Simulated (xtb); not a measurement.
CH₃BO, charge -1, doublet, at a GFN2-xTB geometry (a state made from the parent by changing its charge; the spin is typed, not shown lowest); GFN2-xTB in xtb.

xtb was given this input:
```
$ xtb mol.xyz --gfn 2 --chrg -1 --uhf 1 --hess --json

# file mol.xyz
6

B     -1.23168269    -0.14355173    -0.44830487
H     -1.75682116    -0.54712582     0.58014082
H     -1.61456931     0.98335581    -0.71417730
H     -1.47745118    -0.89102625    -1.38148987
O      1.10898769     0.14207530     0.67742759
C      0.35589228     0.00599207    -0.27706167
```

It wrote (shortened):

```
   ID    Z sym.   atoms
    1    5 B      1
    2    1 H      2-4
    3    8 O      5
    4    6 C      6

           -------------------------------------------------
          |                Calculation Setup                |
           -------------------------------------------------

           -------------------------------------------------
          |                 G F N 2 - x T B                 |
           -------------------------------------------------

          ...................................................
          :                      SETUP                      :
          :.................................................:
          :  # basis functions                  15          :
          :  # atomic orbitals                  15          :
          :  # shells                            9          :
          :  # electrons                        17          :
          :  max. iterations                   250          :
          :  Hamiltonian                  GFN2-xTB          :
          :  restarted?                      false          :
          :  GBSA solvation                  false          :
          :  PC potential                    false          :
          :  electronic temp.          300.0000000     K    :
          :  accuracy                    1.0000000          :
          :  -> integral cutoff          0.2500000E+02      :
          :  -> integral neglect         0.1000000E-07      :
          :  -> SCF convergence          0.1000000E-05 Eh   :
          :  -> wf. convergence          0.1000000E-03 e    :
          :  Broyden damping             0.4000000          :
          :  net charge                         -1          :
          :  unpaired electrons                  1          :
          ...................................................

 iter      E             dE          RMSdq      gap      omega  full diag
   1     -8.9612258 -0.896123E+01  0.103E+01    0.70       0.0  T
   2     -9.1233450 -0.162119E+00  0.606E+00    0.89       1.0  T
   3     -9.1347784 -0.114334E-01  0.308E+00    0.76       1.0  T
   4     -9.1405807 -0.580232E-02  0.122E+00    0.77       1.0  T
   5     -9.1431368 -0.255604E-02  0.824E-01    0.74       1.0  T
   6     -9.1460848 -0.294802E-02  0.191E-01    0.76       1.0  T
   7     -9.1462760 -0.191248E-03  0.643E-02    0.76       1.0  T
   8     -9.1462789 -0.284018E-05  0.210E-02    0.76       1.9  T
[...]
         :: total energy              -9.080385543099 Eh    ::
[...]
          :  scaling factor                  1.0000000      :
          :  rotor cutoff                   50.0000000 cm⁻¹ :
          :  imag. cutoff                  -20.0000000 cm⁻¹ :
          :.................................................:

    mode    ω/cm⁻¹     T·S(HO)/kcal·mol⁻¹    T·S(FR)/kcal·mol⁻¹   T·S(vib)
   ------------------------------------------------------------------------
       1     90.68    -1.08686 ( 91.54%)    -0.87884 (  8.46%)    -1.06926
   ------------------------------------------------------------------------

   temp. (K)  partition function   enthalpy   heat capacity  entropy
                                   cal/mol     cal/K/mol   cal/K/mol   J/K/mol
 298.15  VIB   3.96                  930.948      6.332      5.799
         ROT  0.112E+05              888.752      2.981     21.507
         INT  0.443E+05             1819.700      9.313     27.307
         TR   0.262E+27             1481.254      4.968     37.104
         TOT                        3300.9539    14.2808    64.4110   269.4956

       T/K    H(0)-H(T)+PV         H(T)/Eh          T*S/Eh         G(T)/Eh
   ------------------------------------------------------------------------
    298.15    0.526040E-02    0.382967E-01    0.306037E-01    0.769295E-02
   ------------------------------------------------------------------------

         :::::::::::::::::::::::::::::::::::::::::::::::::::::
         ::                  THERMODYNAMIC                  ::
         :::::::::::::::::::::::::::::::::::::::::::::::::::::
         :: total free energy          -9.072692594650 Eh   ::
         ::.................................................::
         :: total energy               -9.080385543404 Eh   ::
         :: zero point energy           0.033036281044 Eh   ::
         :: G(RRHO) w/o ZPVE           -0.025343332290 Eh   ::
         :: G(RRHO) contrib.            0.007692948754 Eh   ::
         :::::::::::::::::::::::::::::::::::::::::::::::::::::

           -------------------------------------------------
          | TOTAL ENERGY               -9.080385543404 Eh   |
          | TOTAL ENTHALPY             -9.042088857533 Eh   |
          | TOTAL FREE ENERGY          -9.072692594650 Eh   |
          | GRADIENT NORM               0.000042517027 Eh/α |
          | HOMO-LUMO GAP               0.756446323070 eV   |
           -------------------------------------------------

normal termination of xtb
```
